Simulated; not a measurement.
Reactions of AlFH4OSi, SMILES `O[SiH](F)[AlH2]`.

Computed with an electronic-structure code on PBE0-D4/def2-TZVP structures; ΔE is electronic, products minus reactants. CCSD(T)/CBS is the MP2 limit (def2-TZVPP, def2-QZVPP) plus CCSD(T) − MP2 in def2-TZVPP, frozen cores. This one scheme is used for every species. DFT in def2-TZVPP. B3LYP here is the variant with VWN-RPA as its local correlation; programs differ in this. def2 core potentials past Kr. For Ge, Te outer-core shells are correlated without core-valence functions, which leaves a few kJ/mol of doubt a bond. Scalar relativity is left out up to krypton. Each species was taken in one conformer, which may not be the lowest. Close contacts that the SMILES don't draw, and that count in the energies: Cl···Al 2.51 Å in `F[SiH]([AlH2])[AlH][Cl]`.

```json
{"reaction": "`O[SiH](F)[AlH2]` + `[AlH2][Cl]` → `F[SiH]([AlH2])[AlH][Cl]` + H₂O", "CCSD(T)/CBS(def2) (kJ/mol)": "?"}
{"reaction": "`O[SiH](F)[AlH2]` + fluoromethane → `FC[SiH](F)[AlH2]` + H₂O", "CCSD(T)/CBS(def2) (kJ/mol)": "126"}
{"reaction": "`O[SiH](F)[AlH2]` + H₂ → `O[SiH2][AlH2]` + H–F", "CCSD(T)/CBS(def2) (kJ/mol)": "128"}
{"reaction": "`O[SiH](F)[AlH2]` + `[OH][AlH2]` → `[OH][AlH][AlH2]` + `O[SiH2]F`", "CCSD(T)/CBS(def2) (kJ/mol)": "-19"}
{"reaction": "`O[SiH](F)[AlH2]` → `[OH][Al]([F])[SiH3]`", "CCSD(T)/CBS(def2) (kJ/mol)": "-121"}
{"reaction": "`O[SiH](F)[AlH2]` + `[AlH2][NH]CS` → `[AlH2][NH][AlH2]` + `O[SiH](F)CS`", "CCSD(T)/CBS(def2) (kJ/mol)": "-193"}
{"reaction": "`O[SiH](F)[AlH2]` + `[NH2][GeH3]` → `O[SiH](F)[NH][GeH3]` + `[AlH3]`", "CCSD(T)/CBS(def2) (kJ/mol)": "-103"}
{"reaction": "`O[SiH](F)[AlH2]` + `CCC[TeH]` → `[AlH2][CH2]C[TeH]` + `C[SiH](O)F`", "CCSD(T)/CBS(def2) (kJ/mol)": "?"}
{"reaction": "`O[SiH](F)[AlH2]` + `B[CH2][GeH3]` → `O[SiH2][AlH2]` + `B[CH](F)[GeH3]`", "CCSD(T)/CBS(def2) (kJ/mol)": "266"}
{"reaction": "`O[SiH](F)[AlH2]` + H₂O → `O[SiH](O)[AlH2]` + H–F", "CCSD(T)/CBS(def2) (kJ/mol)": "?"}
```

Task: Fill in the missing values. (Best estimate.)

Result: Computed: `O[SiH](F)[AlH2]` + `[AlH2][Cl]` → `F[SiH]([AlH2])[AlH][Cl]` + H₂O: +80.2 kJ/mol; `O[SiH](F)[AlH2]` + `CCC[TeH]` → `[AlH2][CH2]C[TeH]` + `C[SiH](O)F`: -57.4 kJ/mol; `O[SiH](F)[AlH2]` + H₂O → `O[SiH](O)[AlH2]` + H–F: +52.8 kJ/mol.

Largest T1 diagnostic: 0.013, for `[OH][Al]([F])[SiH3]`.

Wall times of runs on species here (2 to 12 atoms): PBE0-D4/def2-TZVPP single point (25 runs), 0.05 to 6 s each on 2 to 4 threads; MP2/def2-QZVPP single point (18 runs), 7 to 27 s each on 2 to 4 threads, plus one NVIDIA H100 GPU for one of the runs; PBE0-D4/def2-TZVP relaxation (25 runs), 0.15 to 41 s each on 2 to 4 threads, plus one NVIDIA H100 GPU for one of the runs; PBE0-D4/def2-TZVP vibrational analysis (22 runs), 0.15 s to 2.7 min each on 2 to 4 threads, plus one NVIDIA H100 GPU for one of the runs. They ran on various AMD EPYC, Arm Neoverse and Intel Xeon processors (where recorded). Some hosts and some GPUs were shared, so the times are rough. The program was a development build.
